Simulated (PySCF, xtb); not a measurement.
C3H8GeO, SMILES C/C=C/[O][GeH3]. One conformer was computed; it need not be the lowest.

Harmonic wavenumbers (cm⁻¹) from xtb with GFN2-xTB at its own minimum, in rising order: 45, 93, 103, 167, 275, 286, 371, 562, 597, 641, 730, 752, 788, 827, 954, 984, 1041, 1129, 1146, 1247, 1305, 1404, 1480, 1489, 1727, 1928, 1985, 2106, 2985, 2994, 3011, 3039, 3084.

Q: What does B3LYP-D3(BJ)/def2-SVP (PySCF) give at its own minimum? (An estimate is asked for; the answer gives what the named calculation found.)

A: 43, 82, 126, 206, 287, 314, 416, 624, 650, 742, 826, 854, 865, 881, 933, 953, 1050, 1129, 1211, 1276, 1355, 1403, 1450, 1468, 1751, 2125, 2129, 2181, 3007, 3064, 3079, 3101, 3158. Paired by order, the mean absolute difference is 51 cm⁻¹ and the zero-point energies are 59.0 and 61.1 kcal/mol.
